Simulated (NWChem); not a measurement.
|  | SMILES | formula | geometry optimised at |
|---|---|---|---|
| A | [OH][Be][I] | BeHOI | PBE0/def2-SVP |
| B | [OH][Be][Cl] | BeHOCl | PBE0/def2-SVP |
| C | [OH][Be][Br] | BeHOBr | PBE0/def2-SVP |
| D | [ZnH][Br] | ZnHBr | PBE0/def2-SVP |

Question: Rank by static isotropic polarisability, lowest first, as NWChem gives it at CAM-B3LYP/def2-SVPD; def2 core potentials past Kr. Flexible species stand in one conformer each, which need not be the lowest.

Answer: B (31.7 bohr³), C (39.4 bohr³), D (47.1 bohr³), A (52.9 bohr³)
